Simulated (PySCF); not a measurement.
All of these have the formula C4H9NOSi. Level of theory: TDDFT wB97X-D/def2-SVPD, vertical, gas phase, core orbitals frozen in the response (PySCF). Geometries: GFN2-xTB; one conformer of each isolated species. Triplets are in the Tamm–Dancoff approximation.

**Question.** Rank by computed lowest singlet excitation energy, highest first.
A. `O=CN1CCC[SiH2]1`
B. `C=C[SiH2]NC(C)=O`
C. `[SiH3]OC1=NCCC1`
D. `C=CCNC(=O)[SiH3]`
E. `C=N[C@H]1CC[SiH2]O1`

**Answer.** C (6.45 eV), B (5.80 eV), A (5.61 eV), E (5.07 eV), D (4.90 eV).

```csv
SMILES,S1 (eV),LUMO (eV),f (S1),gap (eV),T1 (eV),S1 mainly
[SiH3]OC1=NCCC1,6.45,2.01,0.001,11.26,5.14,H-1→L+2 (93%)
C=C[SiH2]NC(C)=O,5.80,1.22,0.000,10.75,4.44,H→L+2 (88%)
O=CN1CCC[SiH2]1,5.61,1.96,0.001,11.22,5.14,H-1→L+1 (68%)
C=N[C@H]1CC[SiH2]O1,5.07,1.49,0.001,10.77,4.34,H→L (93%)
C=CCNC(=O)[SiH3],4.90,1.41,0.003,10.31,4.33,H→L (70%)
```

H and L stand for HOMO and LUMO.

Timing: 5 timed runs behind this (TDDFT wB97X-D/def2-SVPD; inputs of 16 atoms) needed 40 to 94 s of wall time each (median 68 s), on one thread of various Arm Neoverse and Intel Xeon processors. The hosts were shared, so the times are rough.
